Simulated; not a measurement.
Pulling on the Sn1–O2 bond in SnO (multiplicity 1 held). Energies count from the point at 1.832 Å.


Restricted levels (R-, RO-) in cc, def2 and unpolarised 6-31G sets keep to the state of the molecule at rest. Unrestricted levels (U-) break spin symmetry where that is lower. Active spaces are followed from rest. Of the coupled-cluster curves, these end over 12 kcal/mol above U-CCSD(T), on another limit or by the restricted method's failure: R-CCSDT(Q)/def2-SVP. The R-CCSDT(Q) dip at 2.473 Å is a breakdown of that level, not a real well. Curves can end on different states.

Frozen-core correlation. Filled d and f shells under p-block atoms count as core.

Codes used: unnamed code (Gaussian basis) for Hartree–Fock, density functionals and correlated methods. Each number belongs to the level named beside it. In def2 rows elements past Kr take small-core potentials, without spin–orbit coupling.

Energies in kcal/mol.

| R (Å) | U-MP2/def2-SVP | U-CCSD(T)/def2-SVP | R-CCSDT(Q)/def2-SVP | CASSCF(10,8)/def2-SVP | FIC-MRCISD+Q on CASSCF(10,8)/def2-SVP |
|---|---|---|---|---|---|
| 1.465 | 97.0 | 130.8 | 134.5 | 129.6 | 132.3 |
| 1.649 | -9.4 | 25.3 | 28.6 | 25.7 | 27.3 |
| 1.832 | 0.0 | 0.0 | 0.0 | 0.0 | 0.0 |
| 2.015 | 8.7 | 5.2 | 3.2 | 7.3 | 4.9 |
| 2.198 | 20.9 | 23.2 | 15.1 | 26.5 | 21.2 |
| 2.473 | 50.1 | 56.0 | -71.5 | 58.0 | 48.5 |
| 2.748 | 76.7 | 74.9 | 147.5 | 82.9 | 71.3 |
| 3.206 | 81.5 | 101.4 | 165.6 | 105.9 | 94.3 |
| 3.663 | 83.5 | 105.0 | 176.3 | 114.1 | 103.8 |
| 4.213 | 84.8 | 106.5 | 181.7 | 115.0 | 107.9 |
| 4.946 | 85.6 | 107.4 | 183.5 | 115.6 | 108.8 |
| 5.862 | 85.9 | 107.7 | 183.8 | 115.9 | 109.1 |
| 7.327 | 86.0 | 107.8 | 183.9 | 115.9 | 109.1 |

Doubts at one or more of the structures used: a spin-contaminated determinant (U-MP2/def2-SVP, U-CCSD(T)/def2-SVP); T1 above 0.05 (U-CCSD(T)/def2-SVP, R-CCSDT(Q)/def2-SVP); the program's own flag: large difference (U-CCSD(T)/def2-SVP); a restricted determinant that unrestricted orbitals would lower (R-CCSDT(Q)/def2-SVP).

The program is a code for electronic structure.
